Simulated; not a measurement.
Results of a calculation; reference values are marked as such.
At I, configuration [Hg] 6p4.5 7s0.5 (fractional occupations, a model configuration). Level of theory: scalar-relativistic Kohn-Sham, SCAN, spin-unpolarised, spherical densities, finite nucleus; meta-GGA in the generalised Kohn-Sham scheme; Fermi nuclear charge, rms radius 5.5391 fm (a radial shooting solver on a logarithmic mesh with Libxc functionals).

Local quantities along the radius. ELF = 1/(1 + alpha^2) is the electron localisation function; alpha = (tau - tau_W)/tau_unif compares the Pauli kinetic energy density with that of the uniform gas. tau is taken from the large components.

```
   r/bohr * ELF (the largest magnitude, 1, reaches the edge; | marks zero)
 0.001159 |                                                      *
 0.001371 |                                                      *
 0.001622 |                                                      *
 0.001918 |                                                      *
 0.002251 |                                                      *
 0.002663 |                                                      *
  0.00315 |                                                      *
 0.003727 |                                                      *
 0.004409 |                                                      *
 0.005215 |                                                      *
 0.006169 |                                                     *
 0.007298 |                                                     *
 0.008633 |                                                    *
  0.01021 |                                                 *
  0.01208 |                                           *
  0.01429 |                                  *
   0.0169 |                        *
     0.02 |                  *
  0.02365 |                  *
  0.02798 |                       *
  0.03284 |                               *
  0.03884 |                                      *
  0.04595 |                                        *
  0.05436 |                                     *
   0.0643 |                             *
  0.07606 |                    *
  0.08998 |                   *
   0.1064 |                           *
   0.1259 |                                    *
   0.1489 |                                      *
   0.1762 |                              *
   0.2084 |                 *
   0.2465 |                 *
   0.2916 |                             *
    0.345 |                                      *
   0.4081 |                                     *
   0.4789 |                            *
   0.5665 |                  *
   0.6702 |                   *
   0.7928 |                              *
   0.9378 |                                    *
    1.109 |                               *
    1.312 |                       *
    1.552 |                   *
    1.836 |                      *
    2.172 |                              *
     2.57 |                                    *
     3.04 |                                *
    3.596 |                     *
    4.254 |       *
    5.032 | *
    5.952 | *
    6.985 |        *
    8.263 |                                        *
    9.775 |                                                   *
    11.56 |                                                      *
    13.68 |                                                      *
    16.18 |                                                      *
    19.14 |                                                      *
```

On this mesh the ELF has minima near r = 0.024, 0.090, 0.25, 0.57, 1.6, 6.0 bohr, which separate the shells, and maxima near 0.046 (0.74), 0.15 (0.71), 0.34 (0.71), 0.94 (0.67), 2.6 (0.67).

Time and hardware: the run behind this needed 1.3 s on one thread (processor not recorded).
